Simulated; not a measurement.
U38+, 54 electrons, occupied as [Kr] 4d10 4f8 (the NIST ground configuration).

Method: Dirac Kohn-Sham, LB94 model potential, spin-unpolarised, spherical densities, finite nucleus; open shells fill j = l - 1/2 first; Fermi nuclear charge, rms radius 5.8571 fm; computed with a radial shooting solver on a logarithmic mesh with Libxc functionals.

Energy parts (eV):
| part | energy |
|---|---|
| kinetic | 913064.03 |
| electron-nucleus | -1838832.62 |
| Hartree | 195292.69 |
(The LB94 potential has no energy functional, so no total or exchange-correlation energy is given.)

Orbitals (lengths in bohr, moments of r in powers of bohr):
orbital  occ.  eigenvalue (eV)  <1/r>
1s1/2       2        -117447.8  122.6
2s1/2       2        -23124.64  31.01
2p1/2       2        -22391.74  31.05
2p3/2       4        -18534.67  22.83
3s1/2       2        -6896.154  11.32
3p1/2       2        -6555.553  11.25
3p3/2       4        -5661.445  9.086
3d3/2       4        -5110.928  8.986
3d5/2       6        -4928.850  8.549
4s1/2       2        -2715.779  5.004
4p1/2       2        -2561.332  4.920
4p3/2       4        -2309.362  4.175
4d3/2       4        -2060.479  4.035
4d5/2       6        -2011.723  3.884
4f5/2       6        -1695.048  3.689
4f7/2       2        -1681.021  3.634

The highest occupied level is 4f7/2 at -1681.0 eV. The density falls to 0.001 e/bohr^3 at r = 1.01 bohr. For comparison, the ionisation energy in NIST's Atomic Spectra Database is 1670 eV (theoretical). In exact Kohn-Sham theory the highest level is minus the ionisation energy; the functional's error, spin-orbit coupling or QED terms that a run lacks, the filling of open shells and the uncertainty of a tabulated value can all part the two. The electron density at the nucleus is 6.129e+06 e/bohr^3. Summed over all electrons, <r^2> = 3.638 bohr^2, which gives a Langevin (diamagnetic) susceptibility term of -2.88 x 10^-6 cm^3/mol.

Beside tabulated values, note that spin-unpolarised runs miss the spin-polarisation part of the exchange energy of open shells.

Cost: the calculation behind this took 0.24 s of wall time on one thread (processor not recorded).
